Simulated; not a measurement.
Species: At3+. Configuration: [Hg] 6p(up 2, down 0) (the NIST ground configuration).

Method: scalar-relativistic Kohn-Sham, PBE, spin-polarised, spherical densities, finite nucleus; Fermi nuclear charge, rms radius 5.5391 fm; computed with a radial shooting solver on a logarithmic mesh with Libxc functionals.

Energy parts (eV):
| part | energy |
|---|---|
| total | -621994.66 |
| kinetic | 710088.94 |
| electron-nucleus | -1555635.41 |
| Hartree | 234711.86 |
| exchange-correlation | -11160.05 |

Orbitals (lengths in bohr, moments of r in powers of bohr; <r^-3> diverges for s and p1/2):
orbital  occ.  eigenvalue (eV)       <r^4>  <r^-3>   <1/r>      <r>
1s up       1        -95887.81   2.954e-07       -   107.2  0.01529
1s down     1        -95887.76   2.954e-07       -   107.2  0.01529
2s up       1        -17410.22  0.00004198       -   25.21  0.06431
2s down     1        -17410.20  0.00004198       -   25.21  0.06431
2p up       3        -14818.47  0.00003569   34170   21.86  0.05883
2p down     3        -14818.44  0.00003569   34170   21.86  0.05883
3s up       1        -4271.062    0.001496       -   9.337   0.1659
3s down     1        -4271.033    0.001496       -   9.337   0.1659
3p up       3        -3535.338    0.001698    8038   8.373   0.1685
3p down     3        -3535.304    0.001698    8038   8.373   0.1685
3d up       5        -2817.537    0.001304   952.5   7.834   0.1528
3d down     5        -2817.507    0.001304   952.5   7.834   0.1528
4s up       1        -1029.133     0.03184       -   4.040   0.3633
4s down     1        -1029.084     0.03184       -   4.040   0.3633
4p up       3        -788.0615     0.04308    2018   3.612   0.3884
4p down     3        -788.0092     0.04307    2018   3.612   0.3884
4d up       5        -519.1182     0.05653   213.6   3.255   0.4064
4d down     5        -519.0593     0.05651   213.7   3.255   0.4063
4f up       7        -224.9066     0.08080   45.00   2.883   0.4177
4f down     7        -224.8405     0.08075   45.01   2.883   0.4176
5s up       1        -216.6122      0.6888       -   1.742   0.7886
5s down     1        -216.4680      0.6879       -   1.741   0.7886
5p up       3        -147.0676       1.184   409.5   1.499   0.8946
5p down     3        -146.9171       1.176   409.7   1.500   0.8939
5d up       5         -69.7331       3.248   31.10   1.174    1.117
5d down     5         -69.3774       3.137   31.43   1.180    1.110
6s up       1         -47.9496       20.98       -  0.6956    1.853
6s down     1         -46.3627       20.66       -  0.7029    1.841
6p up       2         -33.0930       46.43   57.51  0.5633    2.251
6p down     0         -31.2934       47.52   57.93  0.5634    2.258

The highest occupied level is 6p up at -33.093 eV. Summed over all electrons, <r^2> = 46.60 bohr^2, which gives a Langevin (diamagnetic) susceptibility term of -36.9 x 10^-6 cm^3/mol. The density falls to 0.001 e/bohr^3 at r = 3.75 bohr. The electron density at the nucleus is 3.807e+06 e/bohr^3 (large components only).

Cost: the calculation behind this took 0.38 s of wall time on one thread (processor not recorded).
